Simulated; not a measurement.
All-electron atom: Mt4+ in [Rn] 5f14 6d5. Method: scalar-relativistic Kohn-Sham, r2SCAN, spin-polarised, spherical densities, finite nucleus; open shells are filled with parallel spins first (spin-orbit coupling, left out, can overturn this in heavy ions); meta-GGA in the generalised Kohn-Sham scheme; Fermi nuclear charge, rms radius 6.02 fm (estimated from 0.836 A^(1/3) + 0.57 fm); computed with a radial shooting solver on a logarithmic mesh with Libxc functionals.

Normalised radial functions P(r) = r R(r), r in bohr:

| r | 6s down |
|---|---|
| 0.0004598 | 0.0898 |
| 0.0007197 | 0.1145 |
| 0.001127 | 0.1418 |
| 0.001763 | 0.1683 |
| 0.002738 | 0.1855 |
| 0.004285 | 0.1795 |
| 0.006707 | 0.1278 |
| 0.0105 | 0.0106 |
| 0.01643 | -0.1565 |
| 0.02572 | -0.2655 |
| 0.04025 | -0.1240 |
| 0.0625 | 0.2530 |
| 0.09782 | 0.2909 |
| 0.1531 | -0.3541 |
| 0.2396 | -0.2450 |
| 0.3751 | 0.6971 |
| 0.5871 | -0.1855 |
| 0.9189 | -1.2345 |
| 1.427 | -0.6414 |
| 2.233 | -0.0857 |
| 3.495 | -0.0021 |
| 5.471 | 0.0000 |

6s down: eigenvalue -156.78 eV, 5 radial nodes at r = 0.0108, 0.0471, 0.123, 0.266, 0.558 bohr, <r> = 0.995 bohr, 90 % of the charge inside 1.40 bohr.

The calculation behind this took 0.29 s (wall time) on one thread (processor not recorded).
